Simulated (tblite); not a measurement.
Computed with GFN2-xTB (tblite): harmonic, unscaled wavenumbers at the GFN2-xTB geometry, gas phase. Against measured fundamentals such values can be off by several per cent, at times by over 20. Modes of hydrogen on silicon can be 10 to 20 % off. One conformer each. Open shells enter through the occupations alone, without spin polarisation, and single modes of such species can be off by tens of per cent. Thermal functions are those of the rigid rotor and harmonic oscillator, without mixing of conformers.

Question: Order these by their heat capacity Cp at 500 K, highest first (J/(mol K)).
A. `C(=O)/[C]=C\F` [radical]
B. `C=C[SiH2]CCC`
C. `O=C[SiH]1NCCN1`
D. `O1CCP(CSC)CC1`

Answer: D (271.2), B (214.8), C (193.5), A (100.9).

```csv
SMILES,atoms,mass (u),symmetry number,modes under 300 cm⁻¹,ZPE (kJ/mol),S translation (J/(mol K)),S rotation,S vibration,S spin,S,Cp
CSCP1CCOCC1,22,164.04,1,8,471.8,183.2,132.9,239.5,0.0,555.6,271.2
C=C[SiH2]CCC,18,100.07,1,7,395.0,177.0,123.4,192.3,0.0,492.8,214.8
O=C[SiH]1NCCN1,15,116.04,1,5,298.0,178.9,123.5,157.9,0.0,460.3,193.5
O=C/[C]=C\F,7,73.01,1,2,99.7,173.1,112.1,68.5,5.8,359.5,100.9
```

Entropies and Cp are for 500 K and 1 bar.

Time and hardware: 4 timed runs behind this (GFN2-xTB harmonic vibrations; inputs of 7 to 22 atoms) needed 0.09 to 1.8 s of wall time each, on one thread of various Arm Neoverse and Intel Xeon processors. The hosts were shared with other jobs, which can slow a run.
